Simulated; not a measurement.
Values are calculated unless marked as measured or tabulated.
Cf, 98 electrons, occupied as [Hg] 5f10 6p5.75 7s2 7p0.25 (fractional occupations, a model configuration). Code: a radial shooting solver on a logarithmic mesh with Libxc functionals. Model: Dirac Kohn-Sham, SOGGA, spin-unpolarised, spherical densities, point nucleus; open shells fill j = l - 1/2 first.

Normalised radial functions P(r) = r R(r) (large component), r in bohr:

| r | 6p3/2 | 5f5/2 | 7s1/2 |
|---|---|---|---|
| 0.0006063 | 0.0006 | 0.0000 | 0.0182 |
| 0.0008416 | 0.0011 | 0.0000 | 0.0222 |
| 0.001178 | 0.0020 | 0.0000 | 0.0269 |
| 0.001635 | 0.0036 | 0.0000 | 0.0318 |
| 0.002288 | 0.0066 | 0.0000 | 0.0367 |
| 0.003176 | 0.0116 | 0.0000 | 0.0406 |
| 0.004409 | 0.0200 | 0.0000 | 0.0422 |
| 0.006169 | 0.0342 | 0.0000 | 0.0393 |
| 0.008564 | 0.0557 | 0.0001 | 0.0295 |
| 0.01198 | 0.0870 | 0.0004 | 0.0100 |
| 0.01664 | 0.1242 | 0.0013 | -0.0175 |
| 0.02328 | 0.1575 | 0.0041 | -0.0475 |
| 0.03232 | 0.1604 | 0.0118 | -0.0623 |
| 0.04522 | 0.0971 | 0.0324 | -0.0409 |
| 0.06277 | -0.0426 | 0.0798 | 0.0207 |
| 0.08784 | -0.1963 | 0.1768 | 0.0819 |
| 0.1219 | -0.1950 | 0.3257 | 0.0602 |
| 0.1706 | 0.0562 | 0.4809 | -0.0583 |
| 0.2369 | 0.3049 | 0.4948 | -0.1173 |
| 0.3288 | 0.1456 | 0.2227 | 0.0160 |
| 0.4601 | -0.3340 | -0.3225 | 0.1683 |
| 0.6388 | -0.4018 | -0.8257 | 0.0421 |
| 0.8939 | 0.1983 | -0.9936 | -0.2241 |
| 1.241 | 0.7892 | -0.8190 | -0.2130 |
| 1.736 | 0.8457 | -0.5160 | 0.1259 |
| 2.41 | 0.5147 | -0.2665 | 0.4690 |
| 3.373 | 0.1888 | -0.1120 | 0.5782 |
| 4.682 | 0.0415 | -0.0390 | 0.4386 |
| 6.552 | 0.0042 | -0.0095 | 0.2044 |
| 9.096 | 0.0002 | -0.0015 | 0.0588 |
| 12.73 | 0.0000 | -0.0001 | 0.0084 |
| 17.67 | 0.0000 | 0.0000 | 0.0005 |

6p3/2: eigenvalue -22.209 eV, 4 radial nodes at r = 0.0576, 0.161, 0.366, 0.817 bohr, <r> = 1.74 bohr, 90 % of the charge inside 2.53 bohr. 5f5/2: eigenvalue -5.791 eV, 1 radial node at r = 0.382 bohr, <r> = 1.18 bohr, 90 % of the charge inside 1.91 bohr. 7s1/2: eigenvalue -4.375 eV, 6 radial nodes at r = 0.0136, 0.0571, 0.147, 0.320, 0.672, 1.56 bohr, <r> = 3.84 bohr, 90 % of the charge inside 5.66 bohr.

Run time: the calculation behind this needed 0.29 s of wall time on one thread (processor not recorded).
